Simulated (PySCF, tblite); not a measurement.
A set of runs on `C/N=C\c1ccc(F)cc1`; the geometry of each is named by its level. Settings lines and outputs come from a driver script.

Compound: C₈H₈FN.
SMILES with atom numbers: `[CH3:1]/[N:2]=[CH:3]\[c:4]1[cH:5][cH:6][c:7]([F:8])[cH:9][cH:10]1` (hydrogens: H11, H12, H13 on C1; H14 on C3; H15 on C5; H16 on C6; H17 on C9; H18 on C10)

Step 1: GFN2-xTB geometry optimisation, gas phase (tblite 0.8.0) (from a force-field or distance-geometry start)
```json
{"job": {"kind": "relax", "xc": "GFN2-xTB", "basis": "xTB"}, "charge": 0, "multiplicity": 1}
```
```
step      E/eV     max force
  0    -784.23453    2.426
  1    -784.29947    2.073
  2    -784.34095    0.358
...
 41    -784.40657    0.023
 42    -784.40663    0.022
 43    -784.40667    0.015
 44    -784.40670    0.012
 45    -784.40672    0.009
```

Energy lowered by 4.0 kcal/mol over 45 steps; largest atomic force 0.009 eV/Å at the end. «max force» is the largest atomic force in eV/Å.

Step 2: GFN2-xTB harmonic vibrations, gas phase (tblite 0.8.0) (on the GFN2-xTB geometry)
```json
{"job": {"kind": "ir", "xc": "GFN2-xTB", "basis": "xTB"}, "charge": 0, "multiplicity": 1}
```
```
(table of modes left out)
```

48 modes from 54 to 3110 cm⁻¹ (unscaled, harmonic); zero-point energy 86.3 kcal/mol; all wavenumbers are real at this level.

Step 3: PBE0-D3(BJ)/def2-SVP geometry optimisation, gas phase (PySCF 2.14.0) (from the GFN2-xTB geometry)
```json
{"job": {"xc": "PBE0", "basis": "def2-SVP", "d3": "d3bj", "grid": 1, "shake": 0.01, "kind": "geom"}, "charge": 0, "multiplicity": 1}
```
```
step   0  E = -463.37785555  max force = 0.048231
step   1  E = -463.38316658  max force = 0.008555
step   2  E = -463.38375084  max force = 0.003204
step   3  E = -463.38384031  max force = 0.003655
...
step   8  E = -463.38424035  max force = 0.000878
step   9  E = -463.38425989  max force = 0.000667
step  10  E = -463.38427829  max force = 0.000406
step  11  E = -463.38428666  max force = 0.000443
optimisation converged
```

Final energy -463.38429 Eh after 11 steps; dipole 0.89 D. Energies in Eh; «max force» is the largest Cartesian gradient component in Eh/bohr.

Step 4: TDDFT CAM-B3LYP/def2-SVPD, vertical, gas phase, core orbitals frozen in the response (PySCF 2.14.0, density-fitted response routines) (on the PBE0-D3(BJ)/def2-SVP geometry)
```json
{"job": {"kind": "uv", "xc": "CAM-B3LYP", "basis": "def2-SVPD", "ip": true}, "charge": 0, "multiplicity": 1}
```
```
...
Static polarisability (au): isotropic 102.357, principal 64.680 103.238 139.153
Singlet excitations
state   eV       nm        f      main configurations
  1   4.4266    280.1   0.00404   H-1->L 0.51, H->L 0.33
  2   5.1887    239.0   0.00453   H->L+1 0.47, H-2->L 0.34, H-1->L+1 0.13
  3   5.5054    225.2   0.28144   H->L 0.57, H-1->L 0.31
  4   6.1839    200.5   0.02355   H-1->L+1 0.57, H->L+1 0.36
  5   6.5625    188.9   0.22855   H-2->L 0.50, H-1->L+1 0.23, H->L+1 0.13
  6   6.6800    185.6   0.49695   H-2->L+1 0.70
  7   6.7715    183.1   0.03614   H->L+2 0.33, H-1->L+2 0.16, H-1->L+3 0.12
  8   7.0260    176.5   0.03005   H->L+2 0.54, H-1->L+2 0.12
  9   7.1182    174.2   0.01862   H-1->L+2 0.39, H-3->L 0.20, H->L+4 0.12
 10   7.2556    170.9   0.01659   H-3->L 0.45, H-1->L+3 0.14, H-1->L+2 0.12
Triplet excitations (Tamm-Dancoff, eV): 3.6348 3.7812 4.5169 4.5401
Vertical ionisation energy (delta-SCF) = 8.9913 eV
Vertical electron affinity (delta-SCF) = -0.3557 eV
```

HOMO -8.37 eV, LUMO -0.25 eV; lowest singlet 4.43 eV; lowest triplet 3.63 eV (Tamm–Dancoff); mean polarisability 102.4 au.

Question: About what did each take on one thread, Arm Neoverse V2 (aarch64), no GPU, on a shared host?

Answer: CPU time by step: 3: 3.4 min, 4: 10 min.

Geometry of the electronic-property runs (PBE0-D3(BJ)/def2-SVP):
```
atom  x, y, z in Å
C1    -2.781    0.559    0.234
N2    -2.516   -0.694   -0.413
C3    -1.340   -1.131   -0.614
C4    -0.019   -0.529   -0.313
C5     0.258    0.841   -0.435
C6     1.525    1.344   -0.156
C7     2.523    0.469    0.255
F8     3.733    0.946    0.533
C9     2.291   -0.898    0.366
C10    1.025   -1.386    0.068
H11   -3.009    1.331   -0.523
H12   -1.967    0.941    0.877
H13   -3.691    0.456    0.845
H14   -1.275   -2.136   -1.065
H15   -0.516    1.526   -0.783
H16    1.755    2.407   -0.257
H17    3.105   -1.556    0.675
H18    0.833   -2.460    0.138
```

 (This holds for the electronic-property runs.)

One conformer stands for the species.
